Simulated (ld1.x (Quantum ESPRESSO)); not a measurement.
## iodine (I): TM pseudisation with PBE, scalar-relativistic reference atom.

I, norm-conserving Troullier–Martins (Kleinman–Bylander form), made with ld1.x (Quantum ESPRESSO) 7.5 (PBE, scalar-relativistic). Core [Ar] 3d10, reference 4s2 4p6 4d10 5s2 5p5. Waves: 4s (bound): rc 0.80 bohr; 4p (bound): rc 0.30 bohr; 4d (bound): rc 1.05 bohr. Local part: all-electron potential smoothed inside 0.60 bohr (lloc = -2). Core correction: none.

Occupied shells without a wave of their own: 5p, 5s. They enter only through the test configuration that unscreens the potential.

(1) Does the generator finish with these settings?

Results:

(1) No. ld1.x (Quantum ESPRESSO) 7.5 stopped with "run_pseudo: Errors in PS-KS equation": the pseudo-atom solver did not find the valence states with the expected number of nodes, which is the usual sign of a ghost state. The 4p radius of 0.30 bohr lies inside the outermost node of the all-electron wave at 0.37 bohr. Before that it printed "Warning: n=2, l=1 expected 0 nodes, found 1".

Run time: the run behind this lasted 1.4 s of wall time on one thread (processor not recorded).
